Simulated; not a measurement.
Program: an electronic-structure code. Geometries: PBE0-D4/def2-TZVP. ΔE: electronic, gas phase. CBS: MP2 limit from def2 TZ/QZ plus the TZ coupled-cluster correction, frozen cores. DFT in def2-TZVPP. B3LYP here is the variant with VWN-RPA as its local correlation; programs differ in this. Scalar relativity is left out up to krypton. One conformer a species, not always the lowest.

Consider the redistribution: `C1=C[O][Cu-][O+]=C1` + `FB(F)c1ccccc1` → `[Cu][c]1ccccc1` + `F[B-]1(F)OC=CC=[O+]1`.

CCSD(T)/CBS gives +29.1 kJ/mol.

(1) Another level gave +29.7 kJ/mol. Which?
A. PBE/def2-TZVPP
B. CCSD/def2-TZVPP
C. B3LYP/def2-TZVPP
D. LDA (SPW92)/def2-TZVPP

Largest T1 diagnostic among the species: 0.026, so the coupled-cluster value is less sure than usual.

## Answers

(1) B. CCSD/def2-TZVPP 29.7, B3LYP 20.8, LDA (SPW92) -6.3, PBE 7.9 kJ/mol.

From r2SCAN to r2SCAN0 (25 % exact exchange), in def2-TZVPP and without D4, ΔE moves by +6.3 kJ/mol. Leaving LDA and LC-ωPBE aside and taking each functional with its dispersion term where it has one, the values, not all of them listed here, spread over 26.9 kJ/mol, from revPBE-D4 to BHLYP-D4. LDA lies −14.3 kJ/mol from PBE without D4.

CCSD(T)/CBS has its own doubt, a few kJ/mol, so smaller differences from it don't rank the levels.

Wall-clock times of runs on species here: CCSD(T)/def2-TZVPP single point (2 runs), 19 s to 22 min each. They ran on 2 to 4 threads of AMD EPYC 7R13 or Arm Neoverse V2, plus one NVIDIA H100 GPU for one of the runs. Shared hosts and GPUs; development build.
